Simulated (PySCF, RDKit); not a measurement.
Positional isomers: azulene cyano. All species are isolated molecules in the gas phase. Strings in code marks are SMILES.

Quantity: electronic energy of isomers of C11H7N relative to `N#Cc1ccc2cccccc1-2`, in kcal/mol. Force-field values (RDKit) are differences of steric energies, which aren't made for comparing isomers with other bonds.

Level 1: B3LYP-D3(BJ)/def2-TZVP // B3LYP-D3(BJ)/def2-SVP (PySCF)
Level 2: PBE-D3(BJ)/def2-TZVP // B3LYP-D3(BJ)/def2-SVP (PySCF)
Level 3: B3LYP/6-31G* // B3LYP-D3(BJ)/def2-SVP (PySCF)
Level 4: MMFF94, relaxed from the DFT geometry (RDKit)

| species | level 2 | level 3 | level 4 |
|---|---|---|---|
| `N#Cc1cc2cccccc-2c1` | 2.56 | 2.62 | -5.75 |
| `N#Cc1cccc2cccc-2c1` | 4.85 | 5.21 | -0.74 |
| `N#Cc1ccccc2cccc1-2` | 6.06 | 7.08 | 2.51 |
| `N#Cc1ccc2cccc-2cc1` | 5.80 | 6.38 | 2.18 |

What does level 1 give for each, and how far do the other levels lie from it on average?


- `N#Cc1cc2cccccc-2c1`: 2.78
- `N#Cc1cccc2cccc-2c1`: 5.19
- `N#Cc1ccccc2cccc1-2`: 6.53
- `N#Cc1ccc2cccc-2cc1`: 6.28
Mean absolute difference from level 1, which has limits of its own, over these rows (drawn at random from the members that have all these levels): level 2 0.38 kcal/mol, level 3 0.21 kcal/mol, level 4 5.64 kcal/mol.
